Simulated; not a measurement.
The numbers below are computed, except where a source is named.
Task: Ionisation of the astatine ion At+, [Hg] 6p4, to At2+, [Hg] 6p3, under several functionals. Dirac Kohn-Sham, spin-unpolarised, spherical densities, finite nucleus; open shells are shared between the two j in proportion to 2j + 1; a radial shooting solver on a logarithmic mesh with Libxc functionals. The NIST Atomic Spectra Database gives 17.88 eV (semi-empirical). Rank these functionals by the error of their Delta-SCF ionisation energy: RPBE; B86b exchange with PBE correlation; BLYP; BP86; PW91; HCTH/407.

Result: From best to worst: BLYP 18.809 eV (+0.929); RPBE 18.865 eV (+0.985); B86b exchange with PBE correlation 18.958 eV (+1.078); PW91 19.011 eV (+1.131); BP86 19.091 eV (+1.211); HCTH/407 19.106 eV (+1.226). Spin polarisation and multiplet splitting are left out, so open shells lie too high by an amount that depends on their filling. Sharing an open shell by 2j + 1 raises it above the true ground level by a part of the spin-orbit splitting, which enters the differences from NIST.

Beside tabulated values, note that spin-unpolarised runs miss the spin-polarisation part of the exchange energy of open shells.

Time and hardware: 12 timed runs behind this took 0.09 to 0.1 s of wall time each (median 0.09 s), on one thread (processor not recorded).
